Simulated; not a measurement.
CH5BSSeSi, SMILES `BC(=[Se])[SiH2]S`. Total charge 0; spin multiplicity 1.

```xyz
10

B    -0.181    0.094   -1.931
C     0.208   -0.360   -0.526
Se    1.809   -0.808   -1.168
Si   -0.322   -0.468    1.253
S    -0.502    1.515    2.014
H    -0.060    1.245   -2.230
H    -0.752   -0.673   -2.650
H    -1.683   -1.050    1.335
H     0.673   -1.272    2.000
H     0.811    1.777    1.902
```

**Question.** List the harmonic frequencies (cm⁻¹, unscaled) at PBE0-D4/def2-TZVP. (An estimate is asked.)

**Answer.** The program gave: 27, 95, 139, 207, 218, 279, 468, 523, 535, 577, 669, 775, 795, 845, 885, 909, 926, 1134, 1209, 2239, 2253, 2568, 2651, 2707.

**Question.** Is this a minimum?

**Answer.** Yes, all 24 modes are real.

**Question.** Give the ideal-gas thermochemistry at 298.15 K and 1 bar (rigid rotor, harmonic oscillator; point group C1, symmetry number 1).

**Answer.** Zero-point energy 141.4 kJ/mol; H(298) − E = 164.9 kJ/mol; entropy 385.8 J/(mol·K), of which translation 172.7, rotation 121.6, vibration 91.5; G(298) − E = 49.9 kJ/mol. Modes under 100 cm⁻¹ are hindered rotations or soft bends, so the harmonic entropy is rough.

Wall times of runs on this molecule (10 atoms): PBE0-D4/def2-TZVP relaxation, 1.7 min; PBE0-D4/def2-TZVP vibrational analysis, 3 min. They ran on 4 threads of Arm Neoverse V2. The hosts were shared with other jobs. The program was a development build.
